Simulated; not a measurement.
Level of theory: the program with frozen-core CCSD(T)/cc-pVTZ // PBE0-D4/def2-TZVP.

Input:
```yaml
crystal:
  periodic: [false, false, false]
  atoms:
    - { symbol: F, position_ang: [-1.993978, 1.408174, 0.886183] }
    - { symbol: Si, position_ang: [-1.754976, 0.665703, -0.519539] }
    - { symbol: Si, position_ang: [-0.081805, -0.950175, -0.257647] }
    - { symbol: Si, position_ang: [1.83264, 0.004396, 0.687763] }
    - { symbol: H, position_ang: [-1.341079, 1.695389, -1.508987] }
    - { symbol: H, position_ang: [-3.05361, 0.080537, -0.944665] }
    - { symbol: H, position_ang: [-0.577624, -2.067349, 0.593434] }
    - { symbol: H, position_ang: [0.231951, -1.493199, -1.610567] }
    - { symbol: H, position_ang: [2.926123, -0.998274, 0.793174] }
    - { symbol: H, position_ang: [2.295095, 1.132693, -0.163986] }
    - { symbol: H, position_ang: [1.517259, 0.522101, 2.044838] }
basis:
  gaussian: { orbitals: cc-pVTZ }
correlation:
  method: ccsd_t
```

Output:

```
Functional definition: HF
1323 factors; integrals over basis functions are off by at most 1.0e-3 eV
mean field evaluation 1: about -26404.2817 eV, gradient 2.9e1 eV
mean field evaluation 2: about -26404.5250 eV, gradient 2.9e1 eV
mean field evaluation 4: about -26407.0586 eV, gradient 3.5e0 eV
mean field evaluation 8: about -26407.1255 eV, gradient 1.5e-1 eV
mean field evaluation 16: about -26406.2344 eV, gradient 1.8e1 eV
mean field -26407.12571716 eV, -970.4439707131 hartree, gradient 7.6e-6 eV, S^2 0.000000; 0 other end points of the search recorded, 0 dependent functions left out
16 core orbitals not correlated
reference -26407.12571716 eV, -970.4439707131 hartree; 13, 13 occupied and 201, 201 virtual orbitals, 1323 factors
second order -17.09069042 eV of doubles, -0.00000000 eV of singles
cycle   1  -18.13913483 eV  change    -1.0e0 eV  update   1.0e-1
cycle   2  -18.68609142 eV  change   -5.5e-1 eV  update   3.2e-2
cycle   3  -18.78512367 eV  change   -9.9e-2 eV  update   1.6e-2
cycle   4  -18.77461528 eV  change    1.1e-2 eV  update   3.9e-3
cycle   5  -18.77298111 eV  change    1.6e-3 eV  update   1.5e-3
cycle   6  -18.77300404 eV  change   -2.3e-5 eV  update   4.4e-4
cycle   7  -18.77269737 eV  change    3.1e-4 eV  update   1.4e-4
cycle   8  -18.77267269 eV  change    2.5e-5 eV  update   4.5e-5
cycle   9  -18.77270390 eV  change   -3.1e-5 eV  update   1.8e-5
perturbative correction -0.59635166 eV, -0.0219155193 hartree
Total energy: -26426.49477273 eV, -971.1557703762 hartree
```

Cost: roughly 5 core-minutes.
